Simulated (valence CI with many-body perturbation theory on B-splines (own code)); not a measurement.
# Level structure of Ra LXXXII

Computed by relativistic CI+MBPT: five valence electrons over a frozen Dirac-Fock core [He], a basis of 9 s, 9 p, 8 d, 6 f, 3 g, 1 h functions for each j, with the one-electron correlation potential Σ1 (screened to all orders), the two-electron term Σ2, the three-electron term Σ3, Breit, model QED; selected single and double excitations, second order for the rest (own B-spline code, finite nucleus).

No measured spectrum was set against this ion. As an estimate, large intervals hold to a few tenths of a per cent, small ones and those within an open d or f shell to about a per cent. Among the levels kept, up to 1200 cm⁻¹ of a level comes from second order outside the variational space, and about a tenth of that is noise between levels of different J, which matters for small intervals.

Levels 1 to 45 of 76, with energies above the lowest level, (2s^2 2p1/2^2 2p3/2) J=3/2. "Leading %" is the weight of the configuration and term that name the level; weights of strongly mixed levels are sums over their largest components and can fall short. In the jj column 3d3/2^4 stands for four electrons in 3d with j = 3/2.

| No. | Configuration | Term | J | E (eV) | Leading % | Leading jj | Second component |
| --- | --- | --- | --- | --- | --- | --- | --- |
| 1 | 2s2 2p3 | 2P° | 3/2 | 0 | 49 | 2s^2 2p1/2^2 2p3/2 (100 %) | 28 % 2s2 2p3 2D° |
| 2 | 2s2 2p3 | 4S° | 3/2 | 3168 | 56 | 2s^2 2p1/2 2p3/2^2 (100 %) | 44 % 2s2 2p3 2D° |
| 3 | 2s2 2p3 | 2D° | 5/2 | 3190 | 100 | 2s^2 2p1/2 2p3/2^2 (100 %) |  |
| 4 | 2s2 2p3 | 2P° | 1/2 | 3262 | 100 | 2s^2 2p1/2 2p3/2^2 (100 %) |  |
| 5 | 2s 2p4 | 4P | 5/2 | 3630 | 68 | 2s 2p1/2^2 2p3/2^2 (100 %) | 32 % 2s 2p4 2D |
| 6 | 2s 2p4 | 2S | 1/2 | 3767 | 66 | 2s 2p1/2^2 2p3/2^2 (100 %) | 24 % 2s 2p4 4P |
| 7 | 2s 2p4 | 2P | 3/2 | 3768 | 53 | 2s 2p1/2^2 2p3/2^2 (100 %) | 34 % 2s 2p4 2D |
| 8 | 2s2 2p3 | 2P° | 3/2 | 6441 | 51 | 2s^2 2p3/2^3 (99 %) | 28 % 2s2 2p3 2D° |
| 9 | 2s 2p4 | 4P | 3/2 | 6837 | 86 | 2s 2p1/2 2p3/2^3 (100 %) | 9 % 2s 2p4 2D |
| 10 | 2s 2p4 | 2D | 5/2 | 6881 | 68 | 2s 2p1/2 2p3/2^3 (100 %) | 32 % 2s 2p4 4P |
| 11 | 2s 2p4 | 2P | 1/2 | 6972 | 66 | 2s 2p1/2 2p3/2^3 (100 %) | 34 % 2s 2p4 4P |
| 12 | 2s 2p4 | 2D | 3/2 | 6977 | 56 | 2s 2p1/2 2p3/2^3 (100 %) | 42 % 2s 2p4 2P |
| 13 | 2p5 | 2P° | 3/2 | 7487 | 99 | 2p1/2^2 2p3/2^3 (99 %) |  |
| 14 | 2s 2p4 | 4P | 1/2 | 10169 | 42 | 2s 2p3/2^4 (100 %) | 34 % 2s 2p4 2S |
| 15 | 2p5 | 2P° | 1/2 | 10695 | 100 | 2p1/2 2p3/2^4 (100 %) |  |
| 16 | 2s2 2p2 3s | 4P | 1/2 | 12402 | 45 | 2s^2 2p1/2^2 3s (100 %) | 32 % 2s2 2p2 3s 2S |
| 17 | 2s2 2p2 3p | 2P° | 1/2 | 12542 | 47 | 2s^2 2p1/2^2 3p1/2 (100 %) | 38 % 2s2 2p2 3p 4D° |
| 18 | 2s2 2p2 3p | 2P° | 3/2 | 13493 | 36 | 2s^2 2p1/2^2 3p3/2 (100 %) | 19 % 2s2 2p2 3p 4D° |
| 19 | 2s2 2p2 3d | 2D | 3/2 | 13604 | 44 | 2s^2 2p1/2^2 3d3/2 (100 %) | 32 % 2s2 2p2 3d 4F |
| 20 | 2s2 2p2 3d | 2D | 5/2 | 13842 | 37 | 2s^2 2p1/2^2 3d5/2 (100 %) | 18 % 2s2 2p2 3d 4D |
| 21 | 2s2 2p2 3s | 4P | 3/2 | 15597 | 88 | 2s^2 2p1/2 2p3/2 3s (100 %) | 10 % 2s2 2p2 3s 2P |
| 22 | 2s2 2p2 3s | 2P | 1/2 | 15610 | 67 | 2s^2 2p1/2 2p3/2 3s (100 %) | 33 % 2s2 2p2 3s 4P |
| 23 | 2s2 2p2 3s | 2D | 5/2 | 15616 | 66 | 2s^2 2p1/2 2p3/2 3s (100 %) | 34 % 2s2 2p2 3s 4P |
| 24 | 2s2 2p2 3s | 2D | 3/2 | 15625 | 64 | 2s^2 2p1/2 2p3/2 3s (100 %) | 35 % 2s2 2p2 3s 2P |
| 25 | 2s2 2p2 3p | 4P° | 1/2 | 15735 | 49 | 2s^2 2p1/2 2p3/2 3p1/2 (100 %) | 28 % 2s2 2p2 3p 4D° |
| 26 | 2s2 2p2 3p | 4D° | 3/2 | 15740 | 54 | 2s^2 2p1/2 2p3/2 3p1/2 (100 %) | 23 % 2s2 2p2 3p 2D° |
| 27 | 2s2 2p2 3p | 2F° | 5/2 | 15752 | 51 | 2s^2 2p1/2 2p3/2 3p1/2 (100 %) | 30 % 2s2 2p2 3p 2D° |
| 28 | 2s2 2p2 3p | 2P° | 3/2 | 15813 | 43 | 2s^2 2p1/2 2p3/2 3p1/2 (99 %) | 24 % 2s2 2p2 3p 2D° |
| 29 | 2s 2p3 3s | 4P° | 5/2 | 16009 | 49 | 2s 2p1/2^2 2p3/2 3s (100 %) | 24 % 2s 2p3 3s 6S° |
| 30 | 2s 2p3 3s | 2P° | 3/2 | 16046 | 36 | 2s 2p1/2^2 2p3/2 3s (99 %) | 23 % 2s 2p3 3s 4S° |
| 31 | 2s 2p3 3s | 2P° | 1/2 | 16132 | 43 | 2s 2p1/2^2 2p3/2 3s (100 %) | 29 % 2s 2p3 3s 4D° |
| 32 | 2s 2p3 3s | 2P° | 3/2 | 16144 | 40 | 2s 2p1/2^2 2p3/2 3s (100 %) | 20 % 2s 2p3 3s 4S° |
| 33 | 2s 2p3 3p | 2D | 5/2 | 16160 | 27 | 2s 2p1/2^2 2p3/2 3p1/2 (100 %) | 19 % 2s 2p3 3p 4D |
| 34 | 2s 2p3 3p | 4P | 3/2 | 16161 | 30 | 2s 2p1/2^2 2p3/2 3p1/2 (100 %) | 19 % 2s 2p3 3p 6P |
| 35 | 2s 2p3 3p | 2P | 1/2 | 16272 | 37 | 2s 2p1/2^2 2p3/2 3p1/2 (100 %) | 19 % 2s 2p3 3p 4P |
| 36 | 2s 2p3 3p | 2D | 3/2 | 16273 | 36 | 2s 2p1/2^2 2p3/2 3p1/2 (100 %) | 20 % 2s 2p3 3p 4F |
| 37 | 2s2 2p2 3p | 4D° | 5/2 | 16675 | 52 | 2s^2 2p1/2 2p3/2 3p3/2 (100 %) | 35 % 2s2 2p2 3p 4P° |
| 38 | 2s2 2p2 3p | 2P° | 1/2 | 16680 | 37 | 2s^2 2p1/2 2p3/2 3p3/2 (100 %) | 30 % 2s2 2p2 3p 4P° |
| 39 | 2s2 2p2 3p | 2D° | 3/2 | 16685 | 53 | 2s^2 2p1/2 2p3/2 3p3/2 (100 %) | 18 % 2s2 2p2 3p 4P° |
| 40 | 2s2 2p2 3p | 2F° | 7/2 | 16690 | 66 | 2s^2 2p1/2 2p3/2 3p3/2 (100 %) | 34 % 2s2 2p2 3p 4D° |
| 41 | 2s2 2p2 3p | 4S° | 3/2 | 16718 | 34 | 2s^2 2p1/2 2p3/2 3p3/2 (100 %) | 28 % 2s2 2p2 3p 2D° |
| 42 | 2s2 2p2 3p | 2D° | 5/2 | 16727 | 67 | 2s^2 2p1/2 2p3/2 3p3/2 (100 %) | 15 % 2s2 2p2 3p 2F° |
| 43 | 2s2 2p2 3p | 2P° | 1/2 | 16758 | 87 | 2s^2 2p1/2 2p3/2 3p3/2 (100 %) | 8 % 2s2 2p2 3p 4D° |
| 44 | 2s2 2p2 3d | 4F | 5/2 | 16803 | 51 | 2s^2 2p1/2 2p3/2 3d3/2 (100 %) | 39 % 2s2 2p2 3d 2F |
| 45 | 2s2 2p2 3d | 4F | 3/2 | 16803 | 43 | 2s^2 2p1/2 2p3/2 3d3/2 (100 %) | 25 % 2s2 2p2 3d 2P |

The ionisation energy to 2s2 2p2 3P_0 of the next ion comes out as 24163 eV (NIST: 24160 ± 160 eV (theoretical)). All 76 levels together are meant to be complete up to 17485 eV.

The calculation behind this took 2.9 min of wall time on one thread of Arm Neoverse V1. The host was shared with other jobs.
